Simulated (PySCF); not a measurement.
## Working out the electron affinity of Po

Po⁻ [Xe] 4f14 5d10 6s2 6p5 (2P) → Po [Xe] 4f14 5d10 6s2 6p4 (3P). Computed with PySCF 2.14 in aug-cc-pVTZ-PP with ECP60MDF (6s5p4d2f, 55 functions), with a scalar-relativistic core potential. Frozen: 5s2 5p6 5d10. Energies in hartree (1 hartree = 27.21139 eV):

```
             part  Po⁻ (lower)   Po (upper)
              UHF  -236.759804  -236.726160
MP2 opposite-spin    -0.079114    -0.057100
    MP2 same-spin    -0.023939    -0.017405
```

Q: What does Hartree-Fock give?

A: (-236.726160) − (-236.759804) = 0.033644 hartree = 0.915 eV.

Q: What do MP2 and SCS-MP2 (6/5 opposite-spin, 1/3 same-spin) give?

A: The opposite-spin parts differ by 0.599 eV and the same-spin parts by 0.178 eV. MP2: 0.915 + (0.599) + (0.178) = 1.692 eV. SCS-MP2: 0.915 + 1.2 × (0.599) + (0.178)/3 = 1.693 eV.
